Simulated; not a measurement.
PBE against PBE0 for [disilylmethane]+, multiplicity 2. Each level is taken at its own relaxed geometries (where no basis is named, def2-TZVP; DFT functionals carry a dispersion term only where D3 is named).

The structure compared is the lowest at PBE0 among those that both levels reach and that pass the checks made (modes over 15 cm⁻¹, clear bonding, no singlet with degenerate open orbitals and, where defined, T1 under 0.022 for singlets or 0.03 for open shells and <S²> within 0.1 of the pure value). Its geometry at PBE0:

```xyz
11

Si     0.9408     1.0828    -0.3698
C     -0.0713    -0.5534    -0.7912
Si    -0.8838    -0.6414     1.0007
H      2.1884     0.6889     0.3039
H      1.0588     1.4083    -1.8279
H      0.1029     2.0373     0.3835
H      0.6372    -1.3399    -1.0538
H     -0.8702    -0.4664    -1.5287
H      0.1161    -0.3401     2.0447
H     -1.1495    -2.1062     0.8287
H     -2.0696     0.2300     1.0095
```
Charge +1, spin multiplicity 2.

| quantity | PBE | PBE0 | PBE − PBE0 |
|---|---|---|---|
| C2v saddle (mode on H atoms) above the C2 minimum (kcal/mol) | 0.5 | 0.6 | -0.1 |
| mean C–H bond (Å) | 1.098 | 1.091 | +0.007 |
| mean C–Si bond (Å) | 1.964 | 1.970 | -0.005 |
| mean Si–H bond (Å) | 1.495 | 1.482 | +0.013 |
| highest mode (cm⁻¹) | 3108 | 3192 | -85 |
| harmonic zero-point energy (kcal/mol) | 44.58 | 46.18 | -1.60 |

Energy differences are electronic, without zero-point terms. The ab initio and DFT runs are unrestricted. Only some starts were tried; other isomers or loose complexes may lie lower. Modes are matched by rank, not by symmetry. 

PBE0 is itself an approximate functional, so these are differences between two approximations. Differences are taken before rounding.
Like structures have the same bonds, angles within 12° and torsions within 30°; open shells and d-metal species must also agree within 0.045 Å and 12 % in the top mode, and such a diatomic may not be both longer by over 0.015 Å and stiffer by over 3 % at one level, to screen out the grossest mismatches of electronic state.
Bonds are judged by distance (1.2 times the sum of covalent radii, 1.32 for bridging hydrogen, 1.5 where pieces are held stiffly; atoms across a flat four-ring of two O, N, S or halogen bridges, and doubly bridged s-block atoms, are not joined).
